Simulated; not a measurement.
Program: an electronic-structure code. Geometries: PBE0-D4/def2-TZVP. ΔE: electronic, gas phase. CCSD(T)/CBS is the MP2 limit (def2-TZVPP, def2-QZVPP) plus CCSD(T) − MP2 in def2-TZVPP, frozen cores. DFT in def2-TZVPP. B3LYP here is the variant with VWN-RPA as its local correlation; programs differ in this. For Ge, Ti outer-core shells are correlated without core-valence functions, which leaves a few kJ/mol of doubt a bond. Scalar relativity is left out up to krypton. Each species was taken in one conformer, which may not be the lowest.

Reaction (redistribution): `[CH3][GeH]([CH3])[SiH3]` + `C[O][Ti]([Cl])([Cl])[Cl]` → `C[O][GeH]([CH3])[SiH3]` + `[CH3][Ti]([Cl])([Cl])[Cl]`

**Question.** Is it downhill or uphill in electronic energy at CCSD(T)/CBS, and by how much? (Estimate.)

**Answer.** Computed: Uphill: ΔE = +129.8 kJ/mol.

**Question.** What do these levels give: PBE-D4, PBE0-D4, ωB97M-V, r2SCAN, PBE0, B3LYP? (Best estimate.)

**Answer.** The program gave: PBE-D4 142.2, PBE0-D4 136.6, ωB97M-V 127.4, r2SCAN 138.5, PBE0 137.5, B3LYP 136.7 kJ/mol.

Largest T1 diagnostic among the species: 0.024, so the coupled-cluster value is less sure than usual.

In def2-TZVPP, CCSD(T) changes the Hartree–Fock value by +17.9 kJ/mol (the triples alone add +10.7 kJ/mol) and MP2 changes it by +23.8 kJ/mol. From PBE to PBE0 (25 % exact exchange), in def2-TZVPP and without D4, ΔE moves by −5.9 kJ/mol.

Wall-clock times of runs on species here: PBE0-D4/def2-TZVP vibrational analysis (3 runs), 2.2 to 4.6 min each. They ran on 2 to 8 threads of AMD EPYC 7R43 or Arm Neoverse V2 (where recorded), plus one NVIDIA H100 GPU for one of the runs. Some shared hosts and GPUs; development build.
